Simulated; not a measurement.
Reactions of CH$_{4}$FNSi, SMILES `N=C[SiH2]F`.

Calculated with an electronic-structure code (gas phase, PBE0-D4/def2-TZVP geometries, no zero-point term in ΔE). CCSD(T)/CBS is the MP2 limit (def2-TZVPP, def2-QZVPP) plus CCSD(T) − MP2 in def2-TZVPP, frozen cores. This one scheme is used for every species. DFT in def2-TZVPP. B3LYP here is the variant with VWN-RPA as its local correlation; programs differ in this. For Br, Ge, Se outer-core shells are correlated without core-valence functions, which leaves a few kJ/mol of doubt a bond. Scalar relativity is left out up to krypton. Each species was taken in one conformer, which may not be the lowest. Close contacts that the SMILES don't draw, and that count in the energies: Se···Al 2.72 Å in `[OH][AlH][CH2][SeH]`.

| reaction | CCSD(T)/CBS(def2) (kcal/mol) |
| --- | --- |
| `N=C[SiH2]F` + `N=CF` → `N=CN=CF` + `F[SiH3]` | 3.1 |
| `N=C[SiH2]F` + `C=C` → `C=C[SiH2]C=N` + H–F | 30.7 |
| `N=C[SiH2]F` + HBr → `N=CBr` + `F[SiH3]` | 7.3 |
| `N=C[SiH2]F` + `OBS` → `F[SiH2]OBS` + `C=N` | -28.4 |
| `N=C[SiH2]F` + `[OH][Ge][SH]` → `N=C[SiH2]O` + `[F][Ge][SH]` | ? |
| `N=C[SiH2]F` + `NCF` → `FCN[SiH2]F` + `C=N` | -17.6 |
| `N=C[SiH2]F` + `C[NH][GeH3]` → `C[N]([GeH3])[SiH2]F` + `C=N` | -22.9 |
| `N=C[SiH2]F` + `N[SiH](O)F` → `O[SiH](F)N[SiH2]F` + `C=N` | -20.5 |
| `N=C[SiH2]F` + CH₃OH → `OC[SiH2]F` + `C=N` | ? |
| `N=C[SiH2]F` + `[OH][AlH][CH2][SeH]` → `N=C[SiH2][SeH]` + `[OH][AlH][CH2]F` | ? |

Problem. Fill in the missing values. (Best estimate.)

Solution. The calculation gave: `N=C[SiH2]F` + `[OH][Ge][SH]` → `N=C[SiH2]O` + `[F][Ge][SH]`: +1.8 kcal/mol; `N=C[SiH2]F` + CH₃OH → `OC[SiH2]F` + `C=N`: +1.0 kcal/mol; `N=C[SiH2]F` + `[OH][AlH][CH2][SeH]` → `N=C[SiH2][SeH]` + `[OH][AlH][CH2]F`: +36.9 kcal/mol.

Largest T1 diagnostic: 0.015, for `[F][Ge][SH]`.

Wall-clock times of runs on species here (2 to 13 atoms): PBE0-D4/def2-TZVPP single point (26 runs), 0.15 to 11 s each on 2 to 4 threads, plus one NVIDIA H100 GPU for 2 of the runs; PBE0-D4/def2-TZVP vibrational analysis (21 runs), 1.2 s to 2.8 min each on 2 to 4 threads, plus one NVIDIA H100 GPU for one of the runs. They ran on various AMD EPYC and Arm Neoverse processors (where recorded). Some hosts and some GPUs were shared, so the times are rough. The program was a development build.
